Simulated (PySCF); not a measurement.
PySCF was given this input:
```python
from pyscf import gto, scf, dft

mol = gto.Mole()
mol.atom = '''
    F    -1.52670840   -0.94712670    0.67178794
    B    -0.97967904   -0.05670706   -0.04923512
    F    -1.55074709    0.76899342   -0.82644972
    B     0.97967904    0.05670706    0.04923512
    F     1.62568913   -0.73110385   -0.70838448
    F     1.45176636    0.90923713    0.86304626
'''
mol.basis = '6-31g*'
mol.charge = 1
mol.spin = 1
mol.verbose = 4
mol.build()

mf = dft.UKS(mol)
mf.xc = 'b3lyp'
mf.kernel()
mf.analyze()
```

What does this run give for the number of basis functions, HOMO energy, <S^2>, total energy, nuclear repulsion energy?


The number of basis functions is 84 and the HOMO energy is -16.90 eV. The <S^2> is 0.752 and the total energy is -448.8667 Eh. The nuclear repulsion energy is 203.0136 Eh.

These values belong to the state on which the SCF converged, which isn't shown to be the lowest.
